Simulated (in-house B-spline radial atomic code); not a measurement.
Orbital energies and mean radii along the 71-electron series, configuration 1s2 2s2 2p6 3s2 3p6 3d10 4s2 4p6 4d10 4f14 5s2 5p6 5d3/2(3). The effective charge is n√(-2ε), a non-relativistic measure. Computed with a radial B-spline atomic code at the basis-set limit: Dirac-Hartree-Fock, jj configuration that fills j = l - 1/2 first, finite nuclei.

```
  ion   Z  energy of 5p3/2 (Eh)  mean radius of 5p3/2 (bohr)  energy of 4d3/2 (Eh)  mean radius of 4d3/2 (bohr)  effective charge of 5p3/2
At14+  85               -13.387                      0.86328               -29.948                      0.39769                     25.872
Rn15+  86               -14.633                      0.83989               -32.089                      0.38991                     27.049
Fr16+  87                     ?                            ?                     ?                            ?                          ?
Ra17+  88               -17.262                        0.797               -36.583                      0.37515                     29.378
Ac18+  89               -18.643                      0.77728               -38.936                      0.36815                     30.531
Th19+  90                -20.07                      0.75857               -41.359                      0.36138                     31.678
Pa20+  91                     ?                            ?                     ?                            ?                          ?
 U21+  92               -23.056                      0.72388               -46.416                      0.34852                     33.953
Np22+  93               -24.616                      0.70776                -49.05                       0.3424                     35.083
Pu23+  94                     ?                            ?                     ?                            ?                          ?
Am24+  95               -27.869                      0.67767               -54.526                      0.33073                     37.329
Cm25+  96               -29.562                      0.66361               -57.368                      0.32517                     38.446
```

Fill in the row of Fr16+.

energy of 5p3/2 (Eh): -15.925; mean radius of 5p3/2 (bohr): 0.81783; energy of 4d3/2 (Eh): -34.3; mean radius of 4d3/2 (bohr): 0.3824; effective charge of 5p3/2: 28.218.

Fill in the row of Pa20+.

energy of 5p3/2 (Eh): -21.541; mean radius of 5p3/2 (bohr): 0.7408; energy of 4d3/2 (Eh): -43.853; mean radius of 4d3/2 (bohr): 0.35484; effective charge of 5p3/2: 32.818.

Fill in the row of Pu23+.

energy of 5p3/2 (Eh): -26.22; mean radius of 5p3/2 (bohr): 0.69238; energy of 4d3/2 (Eh): -51.753; mean radius of 4d3/2 (bohr): 0.33647; effective charge of 5p3/2: 36.208.

How does the screening of 5p3/2 change?

Z less the effective charge goes from 59.13 at Z = 85 to 57.55 at Z = 96; as the effective charge is taken from the energy by the non-relativistic formula, relativistic binding enters this too.

Cost: 12 timed runs behind this needed 0.73 to 2.4 s of wall time each (median 1.2 s), on one thread (processor not recorded).
